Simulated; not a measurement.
Reactions of CH5AlOS, SMILES `C[O][AlH][SH]`.

Program: an electronic-structure code. Geometries: PBE0-D4/def2-TZVP. ΔE: electronic, gas phase. CBS: MP2 limit from def2 TZ/QZ plus the TZ coupled-cluster correction, frozen cores. This one scheme is used for every species, atoms too. DFT in def2-TZVPP. Open shells (•) are unrestricted, without spin–orbit coupling. Spin–orbit coupling would lower the free atoms: a little for F. Elements past krypton have def2 core potentials. Bonds to Mg, Sb are less sure, by a few kJ/mol each and by 10 to 20 or more in all where they break to atoms, as the def2 sets lack core-valence functions. One conformer a species, not always the lowest. Close contacts that the SMILES don't draw, and that count in the energies: Al···Cl 2.52 Å in `[SiH3][CH](Cl)[AlH][SH]`.

```json
{"reaction": "`C[O][AlH][SH]` + `[SiH3]CN[SiH2]Cl` → `[SiH3]C[NH][AlH][SH]` + `CO[SiH2]Cl`", "CCSD(T)/CBS(def2) (kcal/mol)": "0.9"}
{"reaction": "`C[O][AlH][SH]` + F• → `C[O][Al][SH]`• + H–F", "CCSD(T)/CBS(def2) (kcal/mol)": "-53.5"}
{"reaction": "`C[O][AlH][SH]` + CH₃NH₂ → `C[NH][AlH][SH]` + CH₃OH", "CCSD(T)/CBS(def2) (kcal/mol)": "10.3"}
{"reaction": "`C[O][AlH][SH]` + `NC[SiH3]` → `[SiH3]C[NH][AlH][SH]` + CH₃OH", "CCSD(T)/CBS(def2) (kcal/mol)": "10.1"}
{"reaction": "`C[O][AlH][SH]` + `COCC(=N)O` → `N=[C](O)[AlH][SH]` + `COCOC`", "CCSD(T)/CBS(def2) (kcal/mol)": "?"}
{"reaction": "`C[O][AlH][SH]` + `C=C(O)Cl` → `C=C(Cl)OC` + `[OH][AlH][SH]`", "CCSD(T)/CBS(def2) (kcal/mol)": "?"}
{"reaction": "`C[O][AlH][SH]` + `[NH2][AlH][CH]([SiH3])Cl` → `[SiH3][CH](Cl)[AlH][SH]` + `C[O][AlH][NH2]`", "CCSD(T)/CBS(def2) (kcal/mol)": "-1.0"}
{"reaction": "`C[O][AlH][SH]` + CH₄ → `[CH3][AlH][SH]` + CH₃OH", "CCSD(T)/CBS(def2) (kcal/mol)": "33.0"}
{"reaction": "`C[O][AlH][SH]` + `[Cl][SbH2]` → `C[O][AlH][Cl]` + `[SH][SbH2]`", "CCSD(T)/CBS(def2) (kcal/mol)": "-9.4"}
{"reaction": "`C[O][AlH][SH]` + `C[CH2][Mg][NH2]` → `C[CH2][AlH][SH]` + `C[O][Mg][NH2]`", "CCSD(T)/CBS(def2) (kcal/mol)": "?"}
```

(1) Fill in the missing values. (Estimate.)

Largest T1 diagnostic: 0.014, for `C[O][Al][SH]`•.

## Answers

(1) Computed: `C[O][AlH][SH]` + `COCC(=N)O` → `N=[C](O)[AlH][SH]` + `COCOC`: +40.7 kcal/mol; `C[O][AlH][SH]` + `C=C(O)Cl` → `C=C(Cl)OC` + `[OH][AlH][SH]`: -4.2 kcal/mol; `C[O][AlH][SH]` + `C[CH2][Mg][NH2]` → `C[CH2][AlH][SH]` + `C[O][Mg][NH2]`: -1.3 kcal/mol.

Wall times of runs on species here (2 to 13 atoms): PBE0-D4/def2-TZVPP single point (27 runs), 0.15 to 8.5 s each on 2 to 4 threads; PBE0-D4/def2-TZVP relaxation (27 runs), 0.76 to 83 s each on 2 to 4 threads; CCSD(T)/def2-TZVPP single point (27 runs), 0.25 s to 6.4 min each on 2 to 4 threads, plus one NVIDIA H100 GPU for one of the runs; PBE0-D4/def2-TZVP vibrational analysis (21 runs), 1.2 s to 6.4 min each on 2 to 4 threads. They ran on various Arm Neoverse and Intel Xeon processors (where recorded). Some hosts and some GPUs were shared with other jobs. The program was a development build.
